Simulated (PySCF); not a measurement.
Someone meant to run PySCF with B3LYP/cc-pVDZ, TDA on CaF (SMILES [F][Ca+]), charge +1, singlet, at a GFN2-xTB geometry (such geometries of metal compounds can be far from the true shape).

The PySCF input:
```python
from pyscf import gto, scf, dft, tdscf

mol = gto.Mole()
mol.atom = '''
    Ca   -0.000000   -0.000000   -0.613052
    F     0.000000    0.000000    1.362338
'''
mol.basis = 'cc-pvdz'
mol.charge = 1
mol.spin = 0
mol.verbose = 4
mol.build()

mf = dft.RKS(mol)
mf.xc = 'b3lyp'
mf.kernel()
td = mf.TDA()
td.nstates = 5
td.max_cycle = 1
td.kernel()
td.analyze()
```

The log (banner, timings and long lists left out):

```
TD-SCF states [0, 1, 2, 3, 4] not converged.
Excitation energies (eV)
[5.32215107 5.32215107 5.66715756 6.23247442 6.23247442]

** Singlet excitation energies and oscillator strengths **
Excited State   1:      5.32215 eV    232.96 nm  f=0.0083
      14 -> 15       -0.70709
Excited State   2:      5.32215 eV    232.96 nm  f=0.0083
      13 -> 15       -0.70709
Excited State   3:      5.66716 eV    218.78 nm  f=0.0161
      12 -> 15        0.70711
Excited State   4:      6.23247 eV    198.93 nm  f=0.0000
      13 -> 16       -0.41153
      13 -> 17        0.28403
      14 -> 16        0.28410
      14 -> 17        0.41142
Excited State   5:      6.23247 eV    198.93 nm  f=0.0000
      13 -> 16       -0.28410
      13 -> 17       -0.41142
      14 -> 16       -0.41153
      14 -> 17        0.28403

** Transition electric dipole moments (AU) **
state          X           Y           Z        Dip. S.      Osc.
  1         0.1610      0.1939     -0.0000      0.0635      0.0083
  2         0.1939     -0.1610     -0.0000      0.0635      0.0083
  3         0.0000      0.0000     -0.3406      0.1160      0.0161
  4        -0.0000     -0.0000      0.0000      0.0000      0.0000
  5        -0.0000      0.0000      0.0000      0.0000      0.0000

** Transition velocity dipole moments (imaginary part, AU) **
state          X           Y           Z        Dip. S.      Osc.
  1         0.0218      0.0263     -0.0000      0.0012      0.0040
  2         0.0263     -0.0218     -0.0000      0.0012      0.0040
  3        -0.0000      0.0000     -0.0716      0.0051      0.0164
  4        -0.0000     -0.0000      0.0000      0.0000      0.0000
  5        -0.0000      0.0000      0.0000      0.0000      0.0000

** Transition magnetic dipole moments (imaginary part, AU) **
state          X           Y           Z
  1         0.2701     -0.2242     -0.0000
  2        -0.2242     -0.2701      0.0000
  3        -0.0000     -0.0000      0.0000
  4        -0.0001      0.0000      0.0000
  5         0.0000      0.0001      0.0000
```

### Question
Diagnose this run.

### Answer
td.max_cycle is too small. The run doesn't converge: `TD-SCF states [0, 1, 2, 3, 4] not converged.`. Mend: leave the default.
```diff
 td.nstates = 5
-td.max_cycle = 1
 td.kernel()
```
The mended run converges all five states, at 5.302 (twice), 5.602 and 6.230 (twice) eV. The ground-state SCF had already converged, and its energy is -777.28953 Eh in both runs.
